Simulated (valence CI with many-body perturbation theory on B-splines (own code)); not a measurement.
The numbers below are computed, except where a source is named.
**Ladder of approximations for Bk⁵⁵⁺**

Method: valence CI with perturbative core correlation (CI+MBPT): six valence electrons over a frozen Dirac-Fock core [Kr], radial functions for each j: 7 s, 7 p, 8 d, 6 f, 4 g, 1 h, with the one-electron correlation potential Σ1 (screened to all orders), the two-electron term Σ2, the three-electron term Σ3, Breit, model QED; selected single and double excitations, second order for the rest, scaled by the run's own slope (own B-spline code, finite nucleus).

No measured spectrum was set against this ion. As an estimate, large intervals hold to a few tenths of a per cent, small ones and those within an open d or f shell to about a per cent. Among the levels kept, up to 670 cm⁻¹ of a level comes from second order outside the variational space, and about a tenth of that is noise between levels of different J, which matters for small intervals. The list stops below the first excitations out of the core. Only levels of the ground parity were solved; by the run's estimate the other parity begins above the list, which can be wrong where configurations are misplaced.

Each rung adds one term. CI alone is the Dirac-Coulomb CI over the frozen core; QED comes last and gives the full result, which names the levels. Energies are above (4d3/2^4 4d5/2^2) J=4 on the same rung, in eV.

Levels are named by their leading jj configuration (3d3/2^4 stands for four electrons in 3d with j = 3/2), which in mixed levels can hold well under half, so a name can repeat and another be missing. Letters in brackets count levels of one name in rising energy.

| Level | CI alone | + Σ1 | + Σ2 | + Σ3 | + Breit | Full |
| --- | --- | --- | --- | --- | --- | --- |
| (4d3/2^4 4d5/2^2) J=2 | 4.31 | 4.31 | 4.34 | 4.18 | 4.35 | 4.35 |
| (4d3/2^4 4d5/2^2) J=0 | 15.13 | 15.13 | 15.50 | 15.18 | 15.54 | 15.54 |
| (4d3/2^3 4d5/2^3) J=3 [a] | 70.36 | 70.56 | 71.05 | 71.07 | 70.00 | 70.17 |
| (4d3/2^3 4d5/2^3) J=4 [a] | 71.05 | 71.25 | 71.61 | 71.61 | 70.43 | 70.60 |
| (4d3/2^3 4d5/2^3) J=1 [a] | 72.97 | 73.17 | 73.82 | 73.73 | 72.79 | 72.96 |
| (4d3/2^3 4d5/2^3) J=5 | 76.50 | 76.71 | 76.79 | 76.67 | 75.23 | 75.40 |
| (4d3/2^3 4d5/2^3) J=6 | 77.22 | 77.42 | 77.39 | 77.26 | 75.60 | 75.78 |
| (4d3/2^3 4d5/2^3) J=2 [a] | 79.88 | 80.08 | 80.41 | 80.07 | 78.98 | 79.15 |
| (4d3/2^3 4d5/2^3) J=3 [b] | 81.01 | 81.22 | 81.44 | 81.21 | 80.00 | 80.18 |
| (4d3/2^3 4d5/2^3) J=0 | 85.34 | 85.54 | 85.63 | 85.30 | 84.22 | 84.39 |
| (4d3/2^3 4d5/2^3) J=1 [b] | 88.51 | 88.72 | 88.93 | 88.55 | 87.65 | 87.83 |
| (4d3/2^3 4d5/2^3) J=4 [b] | 89.41 | 89.62 | 89.78 | 89.36 | 88.11 | 88.29 |
| (4d3/2^3 4d5/2^3) J=2 [b] | 89.60 | 89.81 | 90.06 | 89.66 | 88.61 | 88.78 |
| (4d3/2^3 4d5/2^3) J=3 [c] | 89.86 | 90.07 | 90.17 | 89.75 | 88.66 | 88.83 |
| (4d3/2^2 4d5/2^4) J=2 [a] | 143.95 | 144.35 | 145.43 | 145.27 | 143.14 | 143.49 |
| (4d3/2^2 4d5/2^4) J=0 [a] | 145.14 | 145.54 | 146.74 | 146.63 | 144.59 | 144.94 |
| (4d3/2^2 4d5/2^4) J=4 [a] | 148.11 | 148.52 | 149.34 | 149.11 | 146.69 | 147.04 |
| (4d3/2^2 4d5/2^4) J=3 [a] | 149.21 | 149.61 | 150.39 | 150.18 | 147.91 | 148.26 |
| (4d3/2^2 4d5/2^4) J=5 | 151.27 | 151.68 | 152.25 | 152.03 | 149.40 | 149.75 |
| (4d3/2^2 4d5/2^4) J=6 | 153.95 | 154.36 | 154.75 | 154.44 | 151.56 | 151.91 |
| (4d3/2^2 4d5/2^4) J=3 [b] | 154.67 | 155.08 | 155.73 | 155.35 | 152.98 | 153.33 |
| (4d3/2^2 4d5/2^4) J=1 | 154.73 | 155.14 | 155.85 | 155.43 | 153.25 | 153.60 |
| (4d3/2^2 4d5/2^4) J=4 [b] | 157.21 | 157.62 | 158.15 | 157.78 | 155.22 | 155.56 |
| (4d3/2^2 4d5/2^4) J=2 [b] | 157.59 | 157.99 | 158.62 | 158.07 | 155.74 | 156.09 |
| (4d3/2^2 4d5/2^4) J=2 [c] | 163.94 | 164.35 | 165.24 | 164.62 | 162.45 | 162.80 |
| (4d3/2^2 4d5/2^4) J=4 [c] | 167.23 | 167.64 | 168.11 | 167.56 | 165.19 | 165.54 |
| (4d3/2^2 4d5/2^4) J=2 [d] | 176.20 | 176.61 | 177.01 | 176.23 | 174.09 | 174.44 |
| (4d3/2^2 4d5/2^4) J=0 [b] | 186.24 | 186.65 | 187.22 | 186.22 | 184.27 | 184.62 |

Q: How does the ionisation energy move along the ladder, and which term matters most?

A: CI alone 3389.1, + Σ1 3391.9, + Σ2 3396.6, + Σ3 3396.5, + Breit 3394.6, + QED 3394.7 eV. The largest step is Σ2, 4.7 eV. NIST lists 3393 ± 5 eV (theoretical).

Time and hardware: the calculation behind this took 19 min of wall time on one thread of Intel Xeon at 2.3 GHz. The host was shared, so the time is rough.
